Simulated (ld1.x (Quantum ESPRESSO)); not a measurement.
**Pseudopotential generation for hydrogen: TM, LDA (PZ), scalar-relativistic.**

H (Z = 1), norm-conserving Troullier–Martins (Kleinman–Bylander form), made with ld1.x (Quantum ESPRESSO) 7.5 (LDA (PZ), scalar-relativistic). Core none, reference 1s1. Waves: 1s (bound): rc 0.65 bohr. Local part: the s channel. Core correction: none.

All-electron outer shells of the reference configuration (LDA (PZ), scalar-relativistic, ld1.x):

```
shell  level (eV)  outermost node (bohr)  outermost maximum (bohr)
   1s       -6.36                      –                      1.05
```

What the tests gave:

| Property | Result |
| --- | --- |
| Cutoffs needed | 35 Ry and 80 Ry (the cutoffs (Ry, on a coarse ladder) from which the occupation-weighted sum of valence levels, in a spherical-Bessel basis at the reference potential, stays within 10 and 1 mRy of its value at 400 Ry) |
| Ghost test | no extra level below or beside the all-electron valence levels (s, p, d, f tested) (spherical-Bessel basis up to 400 Ry, 20 bohr box) |

Generation and tests took about 0.26 s on one core of a shared server CPU.
